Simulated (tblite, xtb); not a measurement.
C₅H₁₁N₂, charge -1, singlet, geometry from GFN2-xTB (a state made from the parent by changing its charge). Base run: GFN1-xTB in xtb.

Geometry (Å):
```xyz
18

C      2.4351     0.8847     0.2496
C      1.2520    -0.0571     0.0522
N      1.5991    -1.2676    -0.3047
N      0.0913     0.5260     0.2849
C     -1.1096    -0.2367     0.1412
C     -2.2089     0.4201     0.9895
C     -1.5835    -0.3093    -1.3278
H      2.4554     1.2517     1.2759
H      3.3601     0.3532     0.0347
H      2.3446     1.7443    -0.4145
H      0.7800    -1.8746    -0.4201
H     -1.0053    -1.2915     0.4998
H     -2.3537     1.4463     0.6588
H     -1.9055     0.4384     2.0341
H     -3.1524    -0.1228     0.9012
H     -2.5096    -0.8823    -1.4219
H     -1.7468     0.6987    -1.7060
H     -0.8110    -0.7805    -1.9321
```
Charge -1, spin multiplicity 1.
All else is at xtb's defaults.
Base energy -23.09657 Eh.

Programs used: tblite, xtb; a row that names a program was run with it.

Each row names what was changed in the base input (with any setting that the change needs).

| change | ΔE vs base (kcal/mol) | HOMO-LUMO gap (eV) | G_solv (kcal/mol) | SCF cycles |
|---|---|---|---|---|
| base | 0.000 | 4.25 | - | 10 |
| acc = 0.0001 | 0.000 | 4.25 | - | 16 |
| acc = 0.1 | 0.000 | 4.25 | - | 11 |
| gbsa = chcl3 | [?] | 4.33 | [?] | 10 |
| etemp = 3000 | -0.008 | 4.25 | - | 10 |
| alpb = acetonitrile | [?] | [?] | [?] | 9 |
| alpb = methanol | -58.06 | 4.34 | -59.41 | 9 |
| etemp = 10000 | [?] | [?] | - | 10 |
| gbsa = water | -59.63 | 4.33 | -61.41 | 9 |
| program = tblite; method = gfn1; option = --spin-polarized | 0.000 | - | - | - |

Problem. Complete the blanks.

Solution. 
- gbsa = chcl3, ΔE vs base (kcal/mol): -56.76
- gbsa = chcl3, G_solv (kcal/mol): -58.01
- alpb = acetonitrile, ΔE vs base (kcal/mol): -54.23
- alpb = acetonitrile, HOMO-LUMO gap (eV): 4.30
- alpb = acetonitrile, G_solv (kcal/mol): -55.11
- etemp = 10000, ΔE vs base (kcal/mol): -13.06
- etemp = 10000, HOMO-LUMO gap (eV): 4.40

ALPB and GBSA are two models with their own fitted parameters for each solvent, which aren't always the measured dielectric constant.
